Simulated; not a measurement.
All-electron atom: Db II in [Rn] 5f14 6d1.75 7s2 7d0.25 (fractional occupations, a model configuration).

Method: Dirac Kohn-Sham, OLYP, spin-unpolarised, spherical densities, finite nucleus; open shells are shared between the two j in proportion to 2j + 1; Fermi nuclear charge, rms radius 5.96 fm (estimated from 0.836 A^(1/3) + 0.57 fm); computed with a radial shooting solver on a logarithmic mesh with Libxc functionals.

Energy parts (hartree):
part                        energy
total                  -39730.6972
kinetic                 53132.8206
electron-nucleus      -106685.5417
Hartree                 14451.0151
exchange-correlation     -628.9911

Orbitals (lengths in bohr, moments of r in powers of bohr; <r^-3> diverges for s and p1/2):
| orbital | occ. | eigenvalue (hartree) | <r^2> | <r^-3> | small-component weight |
|---|---|---|---|---|---|
| 1s1/2 | 2 | -5919.209 | 0.0001759 | - | 1.75e-01 |
| 2s1/2 | 2 | -1166.981 | 0.002528 | - | 4.24e-02 |
| 2p1/2 | 2 | -1133.162 | 0.001674 | - | 4.28e-02 |
| 2p3/2 | 4 | -855.0020 | 0.002824 | 57770 | 3.38e-02 |
| 3s1/2 | 2 | -306.9617 | 0.01652 | - | 1.48e-02 |
| 3p1/2 | 2 | -290.8600 | 0.01457 | - | 1.49e-02 |
| 3p3/2 | 4 | -224.5894 | 0.02055 | 15220 | 1.22e-02 |
| 3d3/2 | 4 | -199.3665 | 0.01515 | 2746 | 1.21e-02 |
| 3d5/2 | 6 | -187.1556 | 0.01670 | 1930 | 1.15e-02 |
| 4s1/2 | 2 | -84.43293 | 0.07474 | - | 5.66e-03 |
| 4p1/2 | 2 | -76.76306 | 0.07313 | - | 5.57e-03 |
| 4p3/2 | 4 | -58.36915 | 0.09797 | 4317 | 4.54e-03 |
| 4d3/2 | 4 | -46.34668 | 0.09421 | 752.7 | 4.32e-03 |
| 4d5/2 | 6 | -43.18369 | 0.1015 | 511.8 | 4.10e-03 |
| 4f5/2 | 6 | -27.33484 | 0.08942 | 135.9 | 3.75e-03 |
| 4f7/2 | 8 | -26.43049 | 0.09272 | 124.6 | 3.66e-03 |
| 5s1/2 | 2 | -20.51774 | 0.2979 | - | 2.05e-03 |
| 5p1/2 | 2 | -17.23213 | 0.3135 | - | 1.94e-03 |
| 5p3/2 | 4 | -12.25033 | 0.4201 | 1160 | 1.53e-03 |
| 5d3/2 | 4 | -7.45539 | 0.4935 | 177.1 | 1.30e-03 |
| 5d5/2 | 6 | -6.72901 | 0.5352 | 117.6 | 1.21e-03 |
| 5f5/2 | 6 | -1.31053 | 0.9310 | 19.45 | 7.51e-04 |
| 5f7/2 | 8 | -1.18699 | 0.9888 | 17.32 | 7.15e-04 |
| 6s1/2 | 2 | -3.44716 | 1.378 | - | 5.25e-04 |
| 6p1/2 | 2 | -2.39887 | 1.657 | - | 4.36e-04 |
| 6p3/2 | 4 | -1.55227 | 2.444 | 182.0 | 2.95e-04 |
| 6d3/2 | 0.7 | -0.46077 | 5.376 | 13.59 | 1.34e-04 |
| 6d5/2 | 1.05 | -0.40779 | 6.200 | 8.297 | 1.15e-04 |
| 7s1/2 | 2 | -0.51513 | 9.259 | - | 7.60e-05 |
| 7d3/2 | 0.1 | -0.10645 | 64.19 | 0.9659 | 1.20e-05 |
| 7d5/2 | 0.15 | -0.10244 | 69.84 | 0.6705 | 1.16e-05 |

The highest occupied level is 7d5/2 at -2.788 eV. Summed over all electrons, <r^2> = 86.39 bohr^2, which gives a Langevin (diamagnetic) susceptibility term of -68.4 x 10^-6 cm^3/mol.

The calculation behind this needed 0.25 s (wall time) on one thread of Intel Xeon Platinum 8488C. The host was shared with other jobs, which can slow a run.
